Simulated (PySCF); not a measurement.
A survey of 29Si NMR shifts

PySCF calculation with geometry from GFN2-xTB and PBE0/pcSseg-1 with gauge-including orbitals; fast rotation and ring inversion assumed for equivalent nuclei, non-relativistic, single conformer, gas phase.

Shieldings were converted by a linear fit to measured shifts: 29Si (scatter 8.9 ppm rms, 25.8 ppm with the 6 outliers that the fit left out vs TMS, solution or neat liquid). A few per cent of atoms miss by over 2 rms, more outside the fitted compound classes.

Question: Give the 29Si shifts of `CN[Si]1(C#N)[SiH2]C[SiH2]1`, `C#CC(=C)[SiH2]OC(C)=S`.

Answer: 
```
                                                 compound                                                     environment  δ (ppm)
[CH3:1][NH:2][Si:3]1([C:4]#[N:5])[SiH2:6][CH2:7][SiH2:8]1         Si3: silicon bonded to C, N, 2 Si, in a 4-membered ring    -13.1
[CH3:1][NH:2][Si:3]1([C:4]#[N:5])[SiH2:6][CH2:7][SiH2:8]1  Si6/8: silicon bonded to C, Si, 2 H, in a 4-membered ring (×2)    -41.6
                                    C#CC(=C)[SiH2]OC(C)=S                                     silicon bonded to C, O, 2 H    -39.2
```

Question: Match the shifts -20.2, -35.4, -44.5, -56.8, -66.3, -80.7 ppm to `C[C@@H]1CCC[P@H](=O)[C@@H]1[SiH3]`, `C#C[Si@H](OC=C)SC=C`, `C=CC1=CC(C)=C([SiH3])[P@@H]1=S`, `CCP1(=O)CC[SiH2]CC1`, `CCC[C@@H]1CCN([SiH3])C1`, `CC[Si@H]1CC[P@H](=O)CC1`.

Answer: -20.2: CC[Si@H]1CC[P@H](=O)CC1 (silicon bonded to 3 C, H, in a 6-membered ring); -35.4: C#C[Si@H](OC=C)SC=C (silicon bonded to C, O, S, H); -44.5: CCP1(=O)CC[SiH2]CC1 (silicon bonded to 2 C, 2 H, in a 6-membered ring); -56.8: CCC[C@@H]1CCN([SiH3])C1 (silicon bonded to N, 3 H); -66.3: C[C@@H]1CCC[P@H](=O)[C@@H]1[SiH3] (silicon bonded to C, 3 H); -80.7: C=CC1=CC(C)=C([SiH3])[P@@H]1=S (silicon bonded to C, 3 H).

Timing: 8 timed runs behind this (PBE0/pcSseg-1 NMR shielding; inputs of 17 to 26 atoms) took 44 s to 3.8 min of wall time each (median 73 s), on one thread of various Arm Neoverse and Intel Xeon processors (where recorded). Some hosts were shared with other jobs, which can slow a run.
